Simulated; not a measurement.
Method: PBE0-D3(BJ)/def2-SVP. No frequencies were computed at this level.

Input:
```yaml
crystal:
  periodic: [false, false, false]
  atoms:
    - { symbol: C, position_ang: [2.890742, -0.326989, 0.414093] }
    - { symbol: N, position_ang: [1.715166, -1.154984, 0.370513] }
    - { symbol: C, position_ang: [2.006309, -2.467057, -0.145925] }
    - { symbol: In, position_ang: [-0.026917, -0.102263, -0.435061] }
    - { symbol: N, position_ang: [0.235137, 2.063966, -0.238494] }
    - { symbol: C, position_ang: [0.936102, 2.75372, -1.290329] }
    - { symbol: C, position_ang: [-0.98715, 2.734895, 0.115023] }
    - { symbol: N, position_ang: [-1.865377, -0.744844, 0.568219] }
    - { symbol: C, position_ang: [-1.736437, -2.028464, 1.204255] }
    - { symbol: C, position_ang: [-3.09795, -0.635965, -0.168127] }
    - { symbol: H, position_ang: [3.591492, -0.730137, 1.156313] }
    - { symbol: H, position_ang: [3.424109, -0.27808, -0.548855] }
    - { symbol: H, position_ang: [2.598856, 0.679564, 0.717545] }
    - { symbol: H, position_ang: [2.539301, -2.447182, -1.109888] }
    - { symbol: H, position_ang: [1.073819, -3.023036, -0.265125] }
    - { symbol: H, position_ang: [2.641073, -3.006296, 0.568956] }
    - { symbol: H, position_ang: [0.306992, 2.958678, -2.17122] }
    - { symbol: H, position_ang: [1.798943, 2.159142, -1.598583] }
    - { symbol: H, position_ang: [1.29796, 3.71912, -0.913815] }
    - { symbol: H, position_ang: [-0.749888, 3.702654, 0.575137] }
    - { symbol: H, position_ang: [-1.525115, 2.123269, 0.841] }
    - { symbol: H, position_ang: [-1.640451, 2.933482, -0.749832] }
    - { symbol: H, position_ang: [-0.749741, -2.092936, 1.665631] }
    - { symbol: H, position_ang: [-2.499008, -2.12361, 1.987894] }
    - { symbol: H, position_ang: [-1.871415, -2.873695, 0.510185] }
    - { symbol: H, position_ang: [-3.941889, -0.632899, 0.533615] }
    - { symbol: H, position_ang: [-3.105836, 0.306783, -0.719639] }
    - { symbol: H, position_ang: [-3.258825, -1.466832, -0.873485] }
basis:
  gaussian: { orbitals: def2-svp }
hamiltonian:
  xc: pbe0
  dispersion: d3bj
relax:
  max_steps: 150
```

Output:

```
Functional definition: PBE0
2840 factors; integrals over basis functions are off by at most 2.8e-4 eV
mean field evaluation 1: about -16115.1480 eV, gradient 9.1e1 eV
mean field evaluation 2: about -16071.5938 eV, gradient 1.6e2 eV
mean field evaluation 4: about -16136.3316 eV, gradient 8.8e0 eV
mean field evaluation 8: about -16136.5795 eV, gradient 5.6e-1 eV
mean field evaluation 16: about -16136.5802 eV, gradient 6.3e-5 eV
mean field -16136.58023743 eV, -593.0083859588 hartree, gradient 6.3e-5 eV, S^2 0.000000; 0 other end points of the search recorded, 0 dependent functions left out
reference -16136.58027781 eV, -593.0083874426 hartree; 48, 48 occupied and 194, 194 virtual orbitals, 2840 factors
relax step   1: F+E_penalty+E_count = -16137.21194862 eV  Δ(F+E_penalty+E_count) = +0.000e0 eV  max|allowed force component| = 1.811e0 eV/Å  Δτ_max = 0.0000 Å  (30 SCF iters, accepted)
these checks for a lower state are left out or cut short: starts, cluster_reference, orbital_swaps, neighbouring_geometries, increment
2840 factors; integrals over basis functions are off by at most 2.8e-4 eV
mean field -16137.15088687 eV, -593.0293569388 hartree, gradient 1.1e-5 eV, S^2 0.000000; 0 other end points of the search recorded, 0 dependent functions left out
reference -16137.15092719 eV, -593.0293584206 hartree; 48, 48 occupied and 194, 194 virtual orbitals, 2840 factors
relax step   2: F+E_penalty+E_count = -16137.77924327 eV  Δ(F+E_penalty+E_count) = -5.673e-1 eV  max|allowed force component| = 4.551e-1 eV/Å  Δτ_max = 0.1740 Å  (36 SCF iters, accepted)
these checks for a lower state are left out or cut short: starts, cluster_reference, orbital_swaps, neighbouring_geometries, increment
2840 factors; integrals over basis functions are off by at most 2.9e-4 eV
mean field evaluation 32: about -16137.2289 eV, gradient 1.5e-5 eV
mean field -16137.22892378 eV, -593.0322247422 hartree, gradient 1.5e-5 eV, S^2 0.000000; 0 other end points of the search recorded, 0 dependent functions left out
reference -16137.22896358 eV, -593.0322262051 hartree; 48, 48 occupied and 194, 194 virtual orbitals, 2840 factors
relax step   3: F+E_penalty+E_count = -16137.86707664 eV  Δ(F+E_penalty+E_count) = -8.783e-2 eV  max|allowed force component| = 5.798e-1 eV/Å  Δτ_max = 0.1464 Å  (32 SCF iters, accepted)
these checks for a lower state are left out or cut short: starts, cluster_reference, orbital_swaps, neighbouring_geometries, increment
2840 factors; integrals over basis functions are off by at most 2.8e-4 eV
mean field -16137.28615830 eV, -593.0343280720 hartree, gradient 2.0e-5 eV, S^2 0.000000; 0 other end points of the search recorded, 0 dependent functions left out
reference -16137.28619775 eV, -593.0343295217 hartree; 48, 48 occupied and 194, 194 virtual orbitals, 2840 factors
relax step   4: F+E_penalty+E_count = -16137.91821367 eV  Δ(F+E_penalty+E_count) = -5.114e-2 eV  max|allowed force component| = 2.570e-1 eV/Å  Δτ_max = 0.2000 Å  (32 SCF iters, accepted)
these checks for a lower state are left out or cut short: starts, cluster_reference, orbital_swaps, neighbouring_geometries, increment
2840 factors; integrals over basis functions are off by at most 2.8e-4 eV
mean field -16137.29988624 eV, -593.0348325644 hartree, gradient 1.1e-5 eV, S^2 0.000000; 0 other end points of the search recorded, 0 dependent functions left out
reference -16137.29992559 eV, -593.0348340108 hartree; 48, 48 occupied and 194, 194 virtual orbitals, 2840 factors
relax step   5: F+E_penalty+E_count = -16137.93477886 eV  Δ(F+E_penalty+E_count) = -1.657e-2 eV  max|allowed force component| = 7.015e-2 eV/Å  Δτ_max = 0.1019 Å  (31 SCF iters, accepted)
these checks for a lower state are left out or cut short: starts, cluster_reference, orbital_swaps, neighbouring_geometries, increment
2840 factors; integrals over basis functions are off by at most 2.8e-4 eV
mean field -16137.30314265 eV, -593.0349522356 hartree, gradient 8.5e-6 eV, S^2 0.000000; 0 other end points of the search recorded, 0 dependent functions left out
reference -16137.30318205 eV, -593.0349536834 hartree; 48, 48 occupied and 194, 194 virtual orbitals, 2840 factors
relax step   6: F+E_penalty+E_count = -16137.93691293 eV  Δ(F+E_penalty+E_count) = -2.134e-3 eV  max|allowed force component| = 1.517e-2 eV/Å  Δτ_max = 0.0325 Å  (32 SCF iters, accepted)
these checks for a lower state are left out or cut short: starts, cluster_reference, orbital_swaps, neighbouring_geometries, increment
2840 factors; integrals over basis functions are off by at most 2.7e-4 eV
mean field -16137.30353816 eV, -593.0349667701 hartree, gradient 1.2e-5 eV, S^2 0.000000; 0 other end points of the search recorded, 0 dependent functions left out
reference -16137.30357756 eV, -593.0349682180 hartree; 48, 48 occupied and 194, 194 virtual orbitals, 2840 factors
relax step   7: F+E_penalty+E_count = -16137.93714906 eV  Δ(F+E_penalty+E_count) = -2.361e-4 eV  max|allowed force component| = 2.240e-3 eV/Å  Δτ_max = 0.0158 Å  (26 SCF iters, accepted)
these checks for a lower state are left out or cut short: starts, cluster_reference, orbital_swaps, neighbouring_geometries, increment
2840 factors; integrals over basis functions are off by at most 2.7e-4 eV
mean field evaluation 64: about -16137.3037 eV, gradient 2.4e-3 eV
mean field -16137.30367439 eV, -593.0349717766 hartree, gradient 2.6e-5 eV, S^2 0.000000; 0 other end points of the search recorded, 0 dependent functions left out
reference -16137.30371379 eV, -593.0349732245 hartree; 48, 48 occupied and 194, 194 virtual orbitals, 2840 factors
relax step   8: F+E_penalty+E_count = -16137.93724800 eV  Δ(F+E_penalty+E_count) = -9.894e-5 eV  max|allowed force component| = 4.314e-3 eV/Å  Δτ_max = 0.0174 Å  (24 SCF iters, accepted)
2840 factors; integrals over basis functions are off by at most 2.7e-4 eV
mean field -16137.30367439 eV, -593.0349717766 hartree, gradient 2.6e-5 eV, S^2 0.000000; 1 other end points of the search recorded, 0 dependent functions left out
reference -16137.30371379 eV, -593.0349732245 hartree; 48, 48 occupied and 194, 194 virtual orbitals, 2840 factors
Total energy: -16137.93728740 eV, -593.0582566251 hartree
Atom 0 at     3.034061    -0.271733     0.257958 Å, force     0.000212     0.002633     0.001374 eV/Å
Atom 1 at     1.784364    -0.967967     0.142263 Å, force     0.002746    -0.002862    -0.003759 eV/Å
Atom 2 at     1.928752    -2.377067    -0.088838 Å, force    -0.002590    -0.001510     0.002191 eV/Å
Atom 3 at     0.002136    -0.000906     0.005645 Å, force     0.000298     0.001304     0.004275 eV/Å
Atom 4 at    -0.037873     1.997752    -0.363381 Å, force     0.000113     0.000254    -0.003426 eV/Å
Atom 5 at     0.954223     2.665312    -1.157095 Å, force     0.001103     0.000288     0.000811 eV/Å
Atom 6 at    -1.173654     2.817821    -0.051320 Å, force    -0.002271     0.000079     0.001966 eV/Å
Atom 7 at    -1.722656    -0.978457     0.454164 Å, force    -0.003184    -0.001214    -0.004314 eV/Å
Atom 8 at    -1.742834    -2.245964     1.127073 Å, force     0.000903    -0.000758     0.002883 eV/Å
Atom 9 at    -2.998910    -0.584642    -0.071405 Å, force    -0.000308     0.002225     0.001123 eV/Å
Atom 10 at     3.653522    -0.680694     1.083969 Å, force     0.000655     0.000857     0.000406 eV/Å
Atom 11 at     3.655447    -0.336964    -0.662021 Å, force    -0.000160    -0.001247    -0.000040 eV/Å
Atom 12 at     2.879328     0.796789     0.473994 Å, force    -0.000911    -0.000217     0.000620 eV/Å
Atom 13 at     2.485287    -2.604641    -1.024080 Å, force    -0.001420     0.001370     0.001288 eV/Å
Atom 14 at     0.949402    -2.874104    -0.167857 Å, force     0.001510    -0.000759    -0.001404 eV/Å
Atom 15 at     2.482570    -2.875898     0.734743 Å, force    -0.000743     0.000498    -0.001850 eV/Å
Atom 16 at     0.559908     3.010843    -2.137617 Å, force     0.000295    -0.000438     0.001804 eV/Å
Atom 17 at     1.810614     2.006340    -1.368705 Å, force    -0.000643    -0.000255    -0.000819 eV/Å
Atom 18 at     1.354259     3.566184    -0.645115 Å, force     0.000106    -0.000879    -0.000932 eV/Å
Atom 19 at    -0.874122     3.736558     0.495929 Å, force    -0.001800     0.000260     0.000567 eV/Å
Atom 20 at    -1.890257     2.283019     0.591299 Å, force     0.001679    -0.000873    -0.001059 eV/Å
Atom 21 at    -1.727679     3.157162    -0.953983 Å, force     0.001822    -0.000266    -0.000697 eV/Å
Atom 22 at    -0.756303    -2.491786     1.549836 Å, force     0.000314     0.001859    -0.000699 eV/Å
Atom 23 at    -2.464060    -2.246976     1.971541 Å, force     0.001562    -0.001276     0.000807 eV/Å
Atom 24 at    -2.037274    -3.087642     0.462440 Å, force    -0.000545     0.001465    -0.000899 eV/Å
Atom 25 at    -3.764744    -0.495368     0.728144 Å, force     0.000947    -0.000258    -0.001155 eV/Å
Atom 26 at    -2.941905     0.392637    -0.575551 Å, force    -0.001383    -0.001236    -0.000336 eV/Å
Atom 27 at    -3.401602    -1.309608    -0.812031 Å, force     0.001695     0.000955     0.001275 eV/Å
Dipole moment:    -0.006322    -0.019210    -0.075261 e Å
```

Cost: roughly 7 core-minutes.
